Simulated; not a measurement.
Reactions of C2H7F2NSi2 (`C=C[SiH](F)N[SiH2]F`).

Calculated with an electronic-structure code (gas phase, PBE0-D4/def2-TZVP geometries, no zero-point term in ΔE). CCSD(T)/CBS adds triple-zeta CCSD(T) − MP2 to the extrapolated MP2 energy (def2 sets, frozen cores). This one scheme is used for every species, atoms too. Functionals use def2-TZVPP. No spin–orbit coupling; open shells (•) take unrestricted orbitals. Spin–orbit coupling would lower the free atoms: a little for C, F, Si. For Ge outer-core shells are correlated without core-valence functions, so the limit isn't a true one: a few kJ/mol of doubt a bond, and 10 to 20 or more in all where bonds break to atoms. Scalar relativity is left out up to krypton. One conformer a species, not always the lowest.

```csv
reaction,CCSD/CBS(def2) (kJ/mol),MP2/CBS(def2) (kJ/mol),B2PLYP (kJ/mol),ωB97X-V (kJ/mol),CCSD(T)/CBS(def2) (kJ/mol)
`C=C[SiH](F)N[SiH2]F` + `CO[SiH2][GeH3]` → `C=C[SiH](F)[GeH3]` + `CO[SiH2]N[SiH2]F`,8,8,7,9,9
`C=C[SiH](F)N[SiH2]F` + H–F → `F[SiH2]N[SiH](F)F` + `C=C`,-149,-142,-155,-147,-145
`C=C[SiH](F)N[SiH2]F` → 2 C• + 2 F• + 7 H• + N• + 2 Si•,5458,5644,5464,5539,5535
`C=C[SiH](F)N[SiH2]F` + `BC[SiH2]Cl` → `BC[SiH2]F` + `C=C[SiH](F)N[SiH2]Cl`,7,6,7,6,7
`C=C[SiH](F)N[SiH2]F` + CH₃OH → `C=C[SiH](F)OC` + `N[SiH2]F`,-37,-36,-41,-37,-36
`C=C[SiH](F)N[SiH2]F` + H₂O → `O[SiH](F)N[SiH2]F` + `C=C`,-106,-102,-111,-104,-103
```

Largest T1 diagnostic: 0.012, for `C=C[SiH](F)[GeH3]`.

Wall times of runs on species here (2 to 14 atoms): PBE0-D4/def2-TZVPP single point (15 runs), 0.15 to 8.5 s each on 2 to 4 threads, plus one NVIDIA H100 GPU for 6 of the runs; PBE0-D4/def2-TZVP vibrational analysis (10 runs), 0.8 s to 2.9 min each on 2 to 4 threads, plus one NVIDIA H100 GPU for one of the runs. They ran on various AMD EPYC and Arm Neoverse processors (where recorded). Some hosts and some GPUs were shared, and the program was a development build.
